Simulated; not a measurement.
Reactions of C2H9FSi2, SMILES `C[SiH2]C[SiH2]F`.

Gas-phase electronic energies from the program, PBE0-D4/def2-TZVP geometries. CBS: MP2 limit from def2 TZ/QZ plus the TZ coupled-cluster correction, frozen cores. This one scheme is used for every species. DFT in def2-TZVPP. For Mg outer-core shells are correlated without core-valence functions, which leaves a few kJ/mol of doubt a bond. One conformer a species, not always the lowest. Close contacts that the SMILES don't draw, and that count in the energies: S···B 2.17 Å in `CBC(F)S`.

```json
{"reaction": "`C[SiH2]C[SiH2]F` + H–F → `C[SiH2]CF` + `F[SiH3]`", "CCSD(T)/CBS(def2) (kJ/mol)": "?"}
{"reaction": "`C[SiH2]C[SiH2]F` + H₂ → `F[SiH2]C[SiH3]` + CH₄", "CCSD(T)/CBS(def2) (kJ/mol)": "-23"}
{"reaction": "`C[SiH2]C[SiH2]F` + `[SH][Mg][Cl]` → `C[SiH2]C[SiH2]Cl` + `[F][Mg][SH]`", "CCSD(T)/CBS(def2) (kJ/mol)": "58"}
{"reaction": "`C[SiH2]C[SiH2]F` + `CBC(F)S` → `F[SiH2]C(F)S` + `CBC[SiH2]C`", "CCSD(T)/CBS(def2) (kJ/mol)": "?"}
{"reaction": "`C[SiH2]C[SiH2]F` + `C#C` → `F[SiH3]` + `C#CC[SiH2]C`", "CCSD(T)/CBS(def2) (kJ/mol)": "36"}
{"reaction": "`C[SiH2]C[SiH2]F` + `C#CO[CH2][AlH][OH]` → `[OH][AlH][CH2]O[SiH2]F` + `C#CC[SiH2]C`", "CCSD(T)/CBS(def2) (kJ/mol)": "-132"}
{"reaction": "`C[SiH2]C[SiH2]F` → `C[SiH]([SiH3])CF`", "CCSD(T)/CBS(def2) (kJ/mol)": "259"}
{"reaction": "`C[SiH2]C[SiH2]F` → `C[SiH](C)[SiH2]F`", "CCSD(T)/CBS(def2) (kJ/mol)": "24"}
{"reaction": "`C[SiH2]C[SiH2]F` + HCl → `F[SiH2]C[SiH2]Cl` + CH₄", "CCSD(T)/CBS(def2) (kJ/mol)": "?"}
{"reaction": "`C[SiH2]C[SiH2]F` + H–F → `F[SiH2]C[SiH2]F` + CH₄", "CCSD(T)/CBS(def2) (kJ/mol)": "-138"}
```

(1) Fill in the missing values. (Estimate.)

Largest T1 diagnostic: 0.014, for `C#CO[CH2][AlH][OH]`.

## Answers

(1) Computed: `C[SiH2]C[SiH2]F` + H–F → `C[SiH2]CF` + `F[SiH3]`: +133.9 kJ/mol; `C[SiH2]C[SiH2]F` + `CBC(F)S` → `F[SiH2]C(F)S` + `CBC[SiH2]C`: +19.6 kJ/mol; `C[SiH2]C[SiH2]F` + HCl → `F[SiH2]C[SiH2]Cl` + CH₄: -104.0 kJ/mol.

Wall times of runs on species here (2 to 16 atoms): PBE0-D4/def2-TZVPP single point (22 runs), 0.05 to 7.5 s each on 2 to 4 threads, plus one NVIDIA H100 GPU for 2 of the runs; CCSD(T)/def2-TZVPP single point (22 runs), 0.1 s to 24 min each on 2 to 4 threads, plus one NVIDIA H100 GPU for 2 of the runs. They ran on various AMD EPYC, Arm Neoverse and Intel Xeon processors (where recorded). Some hosts and some GPUs were shared, and the program was a development build.
